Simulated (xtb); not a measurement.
neutral split-vacancy SnV centre in an H-ended diamond cluster, multiplicity 1 (charge 0, multiplicity 1), GFN2-xTB (xtb 6.7.1). The run did not converge; its last values are not results.

```
xtb start.xyz --ohess tight --gfn 2 --chrg 0 --uhf 0 --iterations 400

# start.xyz
55

C     -1.317900    -1.365400     0.451300
C     -1.344000     0.440600    -1.340000
C     -0.466000     1.335300     1.331000
C      0.479900    -1.337600    -1.341400
C      1.336400    -0.454000     1.329100
C      1.335300     1.342500    -0.447800
C     -2.221300    -0.449300     1.339900
C     -2.215400     1.343100    -0.450400
C     -1.340200     0.450600     2.251500
C     -1.341000     2.227700     0.457200
C     -0.454700    -2.235300     1.348500
C     -0.440000     1.338600    -2.223700
C      0.418400    -1.329600     2.222500
C      0.430000     2.232900    -1.330900
C      1.334700    -2.243100    -0.445100
C      1.338600    -0.433300    -2.222900
C      2.233600    -1.328700     0.445100
C      2.222400     0.451000    -1.332000
C     -3.125500     0.437300     0.449400
C     -0.470800    -0.440400     3.129500
C     -0.462200     3.123300    -0.455000
C      0.454200    -3.145200     0.438000
C      0.453800     0.456700    -3.144500
C      3.119200    -0.444100    -0.451500
H     -1.963300    -1.992600    -0.190200
H     -1.989700    -0.181600    -1.978900
H      0.191300     1.961300     1.997300
H     -0.186700    -1.973200    -1.967400
H      1.983500     0.187100     1.972500
H      1.972000     1.992200     0.180900
H     -2.877700    -1.091400     1.982700
H     -2.865900     1.966000    -1.103500
H     -1.979200     1.098100     2.880600
H     -1.977000     2.867800     1.090900
H     -1.089100    -2.865000     1.972500
H     -1.085300     1.977400    -2.865800
H      1.089800    -1.955200     2.888000
H      1.102500     2.850600    -1.982100
H      1.973900    -2.867900    -1.109000
H      1.991800    -1.077500    -2.884300
H      2.862700    -1.988700     1.088400
H      2.878900     1.106500    -1.980700
H     -3.756500    -0.194200    -0.176100
H     -3.756800     1.099700     1.077200
H      0.193100     0.185400     3.780500
H     -1.080100    -1.091300     3.761000
H      0.199900     3.756500     0.186200
H     -1.081900     3.788100    -1.088700
H     -0.199700    -3.777400    -0.207100
H      1.092800    -3.757200     1.088100
H     -0.190900    -0.194500    -3.762300
H      1.072300     1.081400    -3.762600
H      3.757200     0.188700     0.187300
H      3.761700    -1.079700    -1.090300
Sn    -0.001100     0.007000     0.007300
```

The last lines of the output:

```
 398            NaN           NaN        NaN     NaN  100000.0  T
 399            NaN           NaN        NaN     NaN  100000.0  T
 400            NaN           NaN        NaN     NaN  100000.0  T

   *** convergence criteria cannot be satisfied within 400 iterations ***

         #    Occupation            Energy/Eh            Energy/eV
      -------------------------------------------------------------
         1                                NaN                  NaN
       ...           ...                  ...                  ...
        59                                NaN                  NaN
        60                                NaN                  NaN
        61                                NaN                  NaN
        62                                NaN                  NaN
        63                                NaN                  NaN
        64                                NaN                  NaN
        65                                NaN                  NaN (HOMO)
        66                                NaN                  NaN (LUMO)
        67                                NaN                  NaN
        68                                NaN                  NaN
        69                                NaN                  NaN
        70                                NaN                  NaN
       ...                                ...                  ...
       135                                NaN                  NaN
      -------------------------------------------------------------
                  HL-Gap                  NaN Eh               NaN eV
             Fermi-level                  NaN Eh               NaN eV


last geometry written to: xtblast.xyz

########################################################################
[ERROR] Program stopped due to fatal error
-9- Geometry optimization failed
-8- xtb_calculator_singlepoint: Electronic structure method terminated
-7- scf: Self consistent charge iterator did not converge
-6- xtb_geoopt: Trying to recover from failed geometry optimization
-5- xtb_geoopt: Geometry optimization did not converge
-4- optimizer_ancopt: Could not relax/optimize structure
-3- optimizer_relax: SCF not converged, aborting...
-2- xtb_calculator_singlepoint: Electronic structure method terminated
-1- scf: Self consistent charge iterator did not converge
########################################################################
```
